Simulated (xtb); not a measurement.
xtb input (GFN1-xTB):

```bash
xtb mol.xyz --gfn 1 --sp --chrg -1 --uhf 0
```
mol.xyz:
```
3

Sb    -0.01789393    -0.02052109     0.03712467
H     -0.47119233     1.33856049    -0.94307278
H      1.38378293    -0.29198507    -0.95028532
```

End of the output:

```
         :::::::::::::::::::::::::::::::::::::::::::::::::::::
         ::                     SUMMARY                     ::
         :::::::::::::::::::::::::::::::::::::::::::::::::::::
         :: total energy              -3.663967327880 Eh    ::
         :: gradient norm              0.050811448580 Eh/a0 ::
         :: HOMO-LUMO gap              2.782676999545 eV    ::
         ::.................................................::
         :: SCC energy                -3.669040848807 Eh    ::
         :: -> electrostatic           0.156648820042 Eh    ::
         :: repulsion energy           0.005446168712 Eh    ::
         :: dispersion energy         -0.000372647786 Eh    ::
         :: halogen bond corr.         0.000000000000 Eh    ::
         :: add. restraining           0.000000000000 Eh    ::
         :: total charge              -1.000000000000 e     ::
         :::::::::::::::::::::::::::::::::::::::::::::::::::::

           -------------------------------------------------
          |                Property Printout                |
           -------------------------------------------------

    * Orbital Energies and Occupations

         #    Occupation            Energy/Eh            Energy/eV
      -------------------------------------------------------------
         1        2.0000           -0.4280772             -11.6486
         2        2.0000           -0.1320503              -3.5933
         3        2.0000           -0.0992188              -2.6999
         4        2.0000            0.0574434               1.5631 (HOMO)
         5                          0.1597049               4.3458 (LUMO)
         6                          0.2005604               5.4575
         7                          0.2336434               6.3578
         8                          0.2465132               6.7080
         9                          0.2465132               6.7080
        10                          0.2465132               6.7080
        11                          0.2486278               6.7655
        12                          0.5097815              13.8719
        13                          0.7348552              19.9964
      -------------------------------------------------------------
                  HL-Gap            0.1022615 Eh            2.7827 eV
             Fermi-level            0.1085742 Eh            2.9545 eV

  Mulliken/CM5 charges         n(s)   n(p)   n(d)
     1Sb   -0.33712 -0.42019   1.930  3.338  0.070
     2H    -0.33144 -0.28991   1.331  0.000  0.000
     3H    -0.33144 -0.28991   1.331  0.000  0.000

Wiberg/Mayer (AO) data.
largest (>0.10) Wiberg bond orders for each atom

 ---------------------------------------------------------------------------
     #   Z sym  total        # sym  WBO       # sym  WBO       # sym  WBO
 ---------------------------------------------------------------------------
Note: The following floating-point exceptions are signalling: IEEE_DENORMAL
normal termination of xtb
     1  51 Sb   1.799 --     3 H    0.900     2 H    0.900
     2   1 H    0.901 --     1 Sb   0.900
     3   1 H    0.901 --     1 Sb   0.900
 ---------------------------------------------------------------------------

Topologies differ in total number of bonds
Writing topology from bond orders to xtbtopo.mol

 dipole moment from electron density (au)
     X       Y       Z
  -0.6566  -0.7530   1.3622  total (Debye):    4.294

           -------------------------------------------------
          | TOTAL ENERGY               -3.663967327880 Eh   |
          | GRADIENT NORM               0.050811448580 Eh/α |
          | HOMO-LUMO GAP               2.782676999545 eV   |
           -------------------------------------------------

------------------------------------------------------------------------
------------------------------------------------------------------------
 total:
 SCF:
```
